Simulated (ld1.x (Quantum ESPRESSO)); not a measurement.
**protactinium PAW: all-electron and pseudo phase curves**

ld1.x (Quantum ESPRESSO) 7.5 input, shortened:

```
&input
   title='Pa', zed=91., rel=1, dft='PBE', iswitch=3,
   config='[Rn] 5f2 6d1 7s1.75 7p0.25'
 /
 &inputp
   pseudotype=3, lpaw=.true., tm=.true., lloc=-2, rcloc=1.75,
   nlcc=.true., new_core_ps=.true., rcore=0.80,
   which_augfun='PSQ', rmatch_augfun_nc=.true.
 /
8
6S  1  0   2.00   0.00  2.15  2.85  0.0
7S  2  0   1.75   0.00  2.15  2.85  0.0
6P  2  1   6.00   0.00  2.40  2.85  0.0
7P  3  1   0.25   0.00  2.40  2.85  0.0
5D  3  2  10.00   0.00  1.20  1.25  0.0
6D  4  2   1.00   0.00  1.20  1.25  0.0
5F  4  3   2.00   0.00  1.00  1.15  0.0
5F  4  3   0.00   2.15  1.00  1.15  0.0
 &test
   configts(1)='5d10 5f2 6s2 6p6 6d1 7s1.75 7p0.25'
 /
```

The phase is arctan(r·u′/u) with u = r·R(r), unwrapped; energies in Ry, scanned from -9 to 5 Ry. A pole is an energy at which the radial function vanishes at the test radius. The pseudo phase is shifted by a multiple of π to meet the all-electron one at the reference energy, and phase errors are pseudo minus all-electron; the curves can meet again beyond the range given. Levels narrower than the energy grid can be missing from the lists of poles.

**Question.** For each channel, where are the poles, and over which energies does the pseudopotential scatter like the atom?

**Answer.**

```json
{"channel": "s", "radius (bohr)": "3.10", "reference energy (Ry)": "-0.32", "poles, all-electron": "-3.33, 2.35", "poles, pseudo": "-3.33, 1.80, 2.88", "unbroken range about the reference energy with phases within 0.05 rad": "below 1.8", "phase error 1 Ry above the reference energy (rad)": "-0.006"}
{"channel": "p", "radius (bohr)": "3.10", "reference energy (Ry)": "-0.10", "poles, all-electron": "-1.44, 4.05", "poles, pseudo": "-1.44, 4.45", "unbroken range about the reference energy with phases within 0.05 rad": "the whole range", "phase error 1 Ry above the reference energy (rad)": "+0.011"}
{"channel": "d", "radius (bohr)": "3.10", "reference energy (Ry)": "-0.19", "poles, all-electron": "-6.86, 0.81", "poles, pseudo": "-6.86, 0.81", "unbroken range about the reference energy with phases within 0.05 rad": "the whole range", "phase error 1 Ry above the reference energy (rad)": "+0.000"}
{"channel": "f", "radius (bohr)": "3.10", "reference energy (Ry)": "-0.20", "poles, all-electron": "-0.07, 3.79", "poles, pseudo": "-0.07, 3.79", "unbroken range about the reference energy with phases within 0.05 rad": "the whole range", "phase error 1 Ry above the reference energy (rad)": "+0.000"}
```

Phases in the s channel:

| E (Ry) | all-electron | pseudo |
| --- | --- | --- |
| -9.00 | 1.456 | 1.456 |
| -8.76 | 1.454 | 1.454 |
| -8.52 | 1.453 | 1.453 |
| -8.28 | 1.451 | 1.451 |
| -8.04 | 1.448 | 1.448 |
| -7.80 | 1.446 | 1.446 |
| -7.56 | 1.444 | 1.444 |
| -7.32 | 1.441 | 1.441 |
| -7.08 | 1.439 | 1.439 |
| -6.84 | 1.436 | 1.436 |
| -6.60 | 1.433 | 1.433 |
| -6.36 | 1.429 | 1.429 |
| -6.12 | 1.426 | 1.426 |
| -5.88 | 1.422 | 1.422 |
| -5.64 | 1.418 | 1.418 |
| -5.40 | 1.413 | 1.413 |
| -5.16 | 1.407 | 1.407 |
| -4.92 | 1.401 | 1.401 |
| -4.68 | 1.394 | 1.394 |
| -4.44 | 1.385 | 1.385 |
| -4.20 | 1.372 | 1.372 |
| -3.96 | 1.353 | 1.353 |
| -3.72 | 1.312 | 1.312 |
| -3.48 | 0.932 | 0.932 |
| -3.24 | -1.660 | -1.660 |
| -3.00 | -1.731 | -1.731 |
| -2.76 | -1.760 | -1.760 |
| -2.52 | -1.782 | -1.782 |
| -2.28 | -1.802 | -1.802 |
| -2.04 | -1.825 | -1.825 |
| -1.80 | -1.851 | -1.851 |
| -1.56 | -1.883 | -1.883 |
| -1.32 | -1.925 | -1.925 |
| -1.08 | -1.983 | -1.983 |
| -0.84 | -2.067 | -2.067 |
| -0.60 | -2.204 | -2.204 |
| -0.36 | -2.449 | -2.449 |
| -0.12 | -2.916 | -2.917 |
| 0.12 | -3.572 | -3.574 |
| 0.36 | -4.045 | -4.048 |
| 0.60 | -4.293 | -4.298 |
| 0.84 | -4.432 | -4.439 |
| 1.08 | -4.518 | -4.528 |
| 1.32 | -4.577 | -4.592 |
| 1.56 | -4.621 | -4.646 |
| 1.80 | -4.654 | -4.711 |
| 2.04 | -4.682 | -5.292 |
| 2.28 | -4.706 | -7.746 |
| 2.52 | -4.727 | -7.811 |
| 2.76 | -4.747 | -7.842 |
| 3.00 | -4.766 | -7.864 |
| 3.24 | -4.785 | -7.883 |
| 3.48 | -4.804 | -7.901 |
| 3.72 | -4.825 | -7.917 |
| 3.96 | -4.849 | -7.933 |
| 4.20 | -4.877 | -7.950 |
| 4.44 | -4.911 | -7.968 |
| 4.68 | -4.955 | -7.987 |
| 4.92 | -5.017 | -8.010 |

Run time: the run behind this needed 4.1 s on one thread (processor not recorded).
